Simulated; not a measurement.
Reactions of ClH₃NO₂V, SMILES `[NH2][V](=[O])([OH])[Cl]`.

Calculated with an electronic-structure code (gas phase, PBE0-D4/def2-TZVP geometries, no zero-point term in ΔE). CBS: MP2 limit from def2 TZ/QZ plus the TZ coupled-cluster correction, frozen cores. This one scheme is used for every species. DFT in def2-TZVPP. For V outer-core shells are correlated without core-valence functions, which leaves a few kJ/mol of doubt a bond. Scalar relativity is left out up to krypton. Each species was taken in one conformer, which may not be the lowest.

```csv
reaction,PBE-D4 (eV),PBE0-D4 (eV),CCSD(T)/CBS(def2) (eV)
`[NH2][V](=[O])([OH])[Cl]` + H₂O → `[NH2][V](=[O])([OH])[OH]` + HCl,0.49,0.52,0.53
`[NH2][V](=[O])([OH])[Cl]` + `CB(O)CO` → `[O]=[V]([OH])([OH])[Cl]` + `CB(O)CN`,-0.61,-0.60,-0.57
`[NH2][V](=[O])([OH])[Cl]` + HCl → `[O]=[V]([OH])([Cl])[Cl]` + NH₃,-0.66,-0.64,-0.59
`[NH2][V](=[O])([OH])[Cl]` + HCl → `[NH2][V](=[O])([Cl])[Cl]` + H₂O,-0.37,-0.40,-0.42
`[NH2][V](=[O])([OH])[Cl]` + NH₃ → `[NH2][V]([NH2])(=[O])[OH]` + HCl,0.73,0.73,0.69
`[NH2][V](=[O])([OH])[Cl]` + H₂O → `[O]=[V]([OH])([OH])[Cl]` + NH₃,-0.47,-0.44,-0.38
`[NH2][V](=[O])([OH])[Cl]` + H–F → `[NH2][V](=[O])([F])[Cl]` + H₂O,-0.43,-0.41,-0.35
```

Largest T1 diagnostic: 0.033, for `[NH2][V](=[O])([OH])[OH]`, so its coupled-cluster energy is less sure.

Wall times of runs on species here (2 to 13 atoms): PBE-D4/def2-TZVPP single point (13 runs), 0.2 to 7 s each; CCSD(T)/def2-TZVPP single point (13 runs), 0.25 s to 8.8 min each. They ran on 2 to 4 threads of various AMD EPYC, Arm Neoverse and Intel Xeon processors (where recorded). Some hosts were shared, and the program was a development build.
